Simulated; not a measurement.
A nudged elastic band was laid between two geometries of CH₅AlBN (9 atoms, charge 0, multiplicity 1).

Computed with RKS PBE-D4/def2-SVP.

- movable images: 7
- climbing image: yes
- spring: 5.0 eV/Å²
- optimiser: quadratic models (default)
- start path: IDPP
- force threshold: 0.05 eV/Å
- iteration limit: 60
- end points: relaxed

Image 0:

```xyz
9
Properties=species:S:1:pos:R:3
B -1.186 0.904 -1.349
Al 0.617 0.108 -0.554
C 0.693 -0.075 1.434
N 0.398 -1.226 0.923
H -2.265 0.337 -1.261
H -1.238 1.990 -1.907
H 2.015 -0.091 -1.317
H 0.804 0.090 2.529
H 0.251 -2.083 1.486
```

Image 8:

```xyz
9
Properties=species:S:1:pos:R:3
B -0.923 0.034 -0.775
Al 1.005 0.973 -0.708
C 0.824 -0.243 0.971
N -0.372 -0.592 0.584
H -1.921 0.717 -0.556
H -1.121 -0.853 -1.603
H 2.326 1.856 -1.001
H 1.205 -0.683 1.918
H -0.935 -1.256 1.153
```

**Question.** What changes between the two ends?

**Answer.** Bonds formed: B1–N4. The dihedral H5–B1–Al2–C3 goes from -65 to 108°.

**Question.** What energy profile does the band end with?

**Answer.** The run converged. The highest image is number 4 of 0 to 8, 5.2 kcal/mol above the first end and 25.2 kcal/mol above the last; the last end lies 20.0 kcal/mol below the first. A vibrational analysis at the climbing image gives one clearly imaginary mode, 183i cm⁻¹: a first-order saddle point.

```
image  path coordinate (Å)  energy (kcal/mol)  B1–N4 (Å)  dihedral H5–B1–Al2–C3 (°)
    0                 0.00                0.0       3.49                        -65
    1                 0.85                0.5       3.45                        -29
    2                 1.70                1.3       3.40                          7
    3                 2.55                2.6       3.12                         36
    4                 3.41                5.2       2.63                         44
    5                 4.06               -0.4       2.09                         66
    6                 4.71              -16.5       1.61                         89
    7                 5.36              -19.3       1.59                         97
    8                 6.01              -20.0       1.59                        108
```

**Question.** What is the geometry of the highest image?

**Answer.** 
```xyz
9
Properties=species:S:1:pos:R:3
B -1.103 0.775 -1.071
Al 0.837 0.834 -0.313
C 0.652 -0.265 1.339
N 0.100 -1.011 0.437
H -2.066 0.921 -0.335
H -1.340 0.336 -2.187
H 2.336 0.991 -0.874
H 0.848 -0.634 2.371
H -0.176 -1.995 0.615
```

**Question.** What are the harmonic wavenumbers there?

**Answer.** 183i, 184, 303, 345, 436, 478, 552, 597, 602, 650, 839, 1017, 1055, 1082, 1250, 1558, 1837, 2477, 2571, 2983, 3291 cm⁻¹.

Time of the run: 2.9 min on 1 thread of Arm Neoverse V2 (shared host), peak memory 0.12 GiB.
